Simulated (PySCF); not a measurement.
Here is a job for PySCF.
```python
from pyscf import gto, scf

mol = gto.M(
    atom='''
C    -0.000000   -0.000000   -0.680238
F     0.000000    0.000000    0.453492
''',
    basis='def2-sv(p)',
    charge=1,
    spin=0,
    verbose=4,
)

mf = scf.RHF(mol)
mf.kernel()
```

Problem. Estimate the HOMO energy that HF/def2-SV(P) in PySCF returns for this input.

Solution. -26.35 eV

Problem. Estimate the number of basis functions that HF/def2-SV(P) returns for this input.

Solution. 28

Problem. Give the Mulliken (on the basis functions themselves) charges in atom order at the level HF/def2-SV(P).

Solution. C1 0.79, F2 0.21

Problem. Estimate the total energy that HF/def2-SV(P) returns for this input.

Solution. -136.7284 Eh

Problem. Estimate the nuclear repulsion energy that HF/def2-SV(P) returns for this input.

Solution. 25.2049 Eh

Problem. Give the HOMO-LUMO gap at the level HF/def2-SV(P).

Solution. 18.95 eV
